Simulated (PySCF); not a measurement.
Structure from 2D NMR

Compound of formula C5H6O3Si2. Correlations simulated from computed shifts and the bond graph:

HSQC (one-bond C–H):
```csv
δH,δC
8.11,167.8
6.50,130.1
1.98,101.9
```

COSY cross peaks (H two or three bonds apart, from the bond graph; peaks can be absent where the dihedral angle is near 90°):
```csv
δH,δH
6.50,5.40
5.31,5.25
```

HMBC (two and three bonds, from the bond graph):
```csv
δH,δC
8.11,171.0
6.50,"171.0, 89.6"
5.40,"171.0, 130.1, 101.9, 89.6"
5.31,"171.0, 130.1"
5.25,"171.0, 130.1"
1.98,89.6
```

Carbons without hydrogens: δ 171.0, 89.6.

Non-relativistic, gas phase, one computed conformer. Geometry from GFN2-xTB; σ from GIAO-PBE0/pcSseg-1; PySCF.

Scale: TMS for $^{1}$H (σref 31.72) and $^{13}$C (σref 186.93) (reference shieldings calculated alike).

Exchangeable hydrogens are left out of these lists.

Assemble the structure.

Answers

`C#C[Si@H]1C=C(OC=O)[SiH2]O1`.

Atom-mapped SMILES (the numbers label the heavy atoms): `[CH:1]#[C:2][Si@H:3]1[CH:4]=[C:5]([O:6][CH:7]=[O:8])[SiH2:9][O:10]1`. Hydrogens are named by the atom that carries them. Ha(Si9) is cis to C2 on the ring; Hb(Si9) is trans to C2 on the ring.

- δC 171.0 is C5, an alkene carbon bearing oxygen.
- δC 167.8 is C7, an ester carbonyl carbon (δH 8.11).
- δC 130.1 is C4, a β carbon of an enol-ether or enamine type C=C (δH 6.50).
- δC 101.9 is C1, a terminal alkyne carbon (δH 1.98).
- δC 89.6 is C2, an alkyne carbon.
- HMBC from δH 8.11 reaches the proton-free carbon C5.
- HMBC from δH 6.50 reaches the proton-free carbons C5, C2.
- HMBC from δH 5.40 reaches the proton-free carbons C5, C2.
- HMBC from δH 5.31 reaches the proton-free carbon C5.
- COSY links 6.50–5.40, 5.31–5.25.

This is the structure that produced the data.

Shifts are as computed. Against solution values, carbons near 30 ppm lie about +3 ppm off and those near 130 ppm about +5 ppm. Of 1309 compounds with measured shifts, 239 miss one by over three times the rms of a fit or turn the order of signals round; such compounds aren't used in these exercises.

Cost: the PBE0/pcSseg-1 NMR shielding run behind this (16 atoms in its input) took 70 s on one thread of Arm Neoverse N1, with a peak memory of 0.94 GiB. The host was shared, so the time is rough.
